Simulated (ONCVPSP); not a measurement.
# astatine ONCV: all-electron and pseudo phase curves

- Element: At (Z = 85)
- Generator: ONCVPSP 4.0.1
- Type: optimised norm-conserving Vanderbilt (ONCV)
- Functional: PBE
- Relativity: fully relativistic
- Frozen core: [Xe] 4f14
- Valence charge: 17
- Reference configuration: 5d10 6s2 6p3 (charge +2)
- Partial waves: 6s: rc 2.10 bohr, ncon 4, nbas 8, qcut 3.5 1/bohr, 3 projectors, debl 3.1 Ha; 6p: rc 2.36 bohr, ncon 3, nbas 6, qcut 4.6 1/bohr, 2 projectors, debl 3.6 Ha; 5d: rc 1.66 bohr, ncon 3, nbas 8, qcut 12 1/bohr, 3 projectors, debl 0.3 Ha
- Local potential: polynomial inside 1.46 bohr (lpopt 5, dvloc0 6 Ha)
- Core correction: none

Open shells are filled in proportion to 2j + 1.

In the d channel the program set the typed energies aside and used -2.090, 0.250, 0.550 Ha (j = l + 1/2; the other j can differ).

The phase is arctan(r·R′/R) of the radial function R(r), unwrapped; energies in Ha, scanned from -4 to 5 Ha. A pole is an energy at which the radial function vanishes at the test radius. The pseudo phase is shifted by a multiple of π to meet the all-electron one at the reference energy, and phase errors are pseudo minus all-electron; the curves can meet again beyond the range given. Levels narrower than the energy grid can be missing from the lists of poles. n/a: not evaluated, since a narrow level or a reset projector energy made the automatic matching unsafe.

| channel | radius (bohr) | reference energy (Ha) | poles, all-electron | poles, pseudo | unbroken range about the reference energy with phases within 0.05 rad | phase error 1 Ha above the reference energy (rad) |
| --- | --- | --- | --- | --- | --- | --- |
| s | 2.13 | -1.36 | -0.19 | -0.19 | the whole range | -0.000 |
| p3/2 | 2.39 | -0.81 | 0.45 | 0.44, 4.44 | below 4.2 | -0.002 |
| p1/2 | 2.39 | -0.95 | -0.01 | -0.02, 4.71 | below 4.8 | -0.001 |
| d5/2 | 1.68 | -2.09 | -1.45 | -1.44 | n/a | n/a |
| d3/2 | 1.68 | -2.23 | -1.67 | -1.67 | the whole range | -0.000 |

Note: ghosts flagged at negative energy: d5/2 at -86.0 eV; GHOST(+) flagged for p3/2 at 123.6 eV, s at 170.4 eV. A true bound ghost makes a file unfit for plane-wave use.

Phases in the d5/2 channel:

```
E (Ha)  all-electron  pseudo
 -3.98         1.132   4.268
 -3.50         0.988   4.110
 -3.02         0.600   0.628
 -2.54        -0.579  -0.577
 -2.06        -1.304  -1.303
 -1.58        -1.533  -1.532
 -1.10        -1.651  -1.648
 -0.62        -1.738  -1.735
 -0.14        -1.822  -1.818
  0.34        -1.925  -1.917
  0.82        -2.077  -2.064
  1.30        -2.349  -2.322
  1.78        -2.896  -2.838
  2.26        -3.629  -3.572
  2.74        -4.081  -4.050
  3.22        -4.303  -4.284
  3.70        -4.425  -4.413
  4.18        -4.503  -4.493
  4.66        -4.556  -4.548
```

The ONCVPSP run behind this took 15 s of wall time on one thread (processor not recorded).
